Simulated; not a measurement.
Results of a calculation; reference values are marked as such.
Fm V, 96 electrons, occupied as [Hg] 5f10 6p5.75 6d0.25 (fractional occupations, a model configuration).

Level of theory: scalar-relativistic Kohn-Sham, r2SCAN, spin-polarised, spherical densities, finite nucleus; open shells are filled with parallel spins first (spin-orbit coupling, left out, can overturn this in heavy ions); meta-GGA in the generalised Kohn-Sham scheme; Fermi nuclear charge, rms radius 5.89 fm (estimated from 0.836 A^(1/3) + 0.57 fm) (a radial shooting solver on a logarithmic mesh with Libxc functionals).

Energy parts (eV):
| part | energy |
|---|---|
| total | -944056.69 |
| kinetic | 1153583.26 |
| electron-nucleus | -2425271.22 |
| Hartree | 342567.24 |
| exchange-correlation | -14935.97 |

Orbitals (lengths in bohr, moments of r in powers of bohr; r(max) is where P^2 peaks):
| orbital | occ. | eigenvalue (eV) | r(max) |
|---|---|---|---|
| 1s up | 1 | -142760.6 | 0.006917 |
| 1s down | 1 | -142760.5 | 0.006917 |
| 2s up | 1 | -27666.02 | 0.04224 |
| 2s down | 1 | -27666.00 | 0.04224 |
| 2p up | 3 | -22245.43 | 0.03707 |
| 2p down | 3 | -22245.39 | 0.03707 |
| 3s up | 1 | -7220.325 | 0.1203 |
| 3s down | 1 | -7219.417 | 0.1203 |
| 3p up | 3 | -5739.806 | 0.1252 |
| 3p down | 3 | -5738.832 | 0.1252 |
| 3d up | 5 | -4613.806 | 0.1029 |
| 3d down | 5 | -4613.051 | 0.1029 |
| 4s up | 1 | -1970.534 | 0.2668 |
| 4s down | 1 | -1970.111 | 0.2669 |
| 4p up | 3 | -1487.242 | 0.2891 |
| 4p down | 3 | -1486.990 | 0.2892 |
| 4d up | 5 | -1056.062 | 0.2917 |
| 4d down | 5 | -1055.728 | 0.2917 |
| 4f up | 7 | -620.9054 | 0.2500 |
| 4f down | 7 | -620.1564 | 0.2501 |
| 5s up | 1 | -492.4421 | 0.5446 |
| 5s down | 1 | -489.9955 | 0.5438 |
| 5p up | 3 | -338.6128 | 0.6091 |
| 5p down | 3 | -335.3062 | 0.6078 |
| 5d up | 5 | -190.4798 | 0.6776 |
| 5d down | 5 | -186.6417 | 0.6760 |
| 5f up | 7 | -53.9107 | 0.8112 |
| 5f down | 3 | -50.2208 | 0.8116 |
| 6s up | 1 | -108.4508 | 1.130 |
| 6s down | 1 | -105.4386 | 1.134 |
| 6p up | 3 | -69.8728 | 1.352 |
| 6p down | 2.75 | -67.7212 | 1.361 |
| 6d up | 0.25 | -35.6762 | 1.784 |
| 6d down | 0 | -34.2331 | 1.801 |

The highest occupied level is 6d up at -35.676 eV. The electron density at the nucleus is 1.368e+07 e/bohr^3 (large components only). Summed over all electrons, <r^2> = 44.87 bohr^2, which gives a Langevin (diamagnetic) susceptibility term of -35.5 x 10^-6 cm^3/mol.

The run behind this took 0.42 s (wall time) on one thread (processor not recorded).
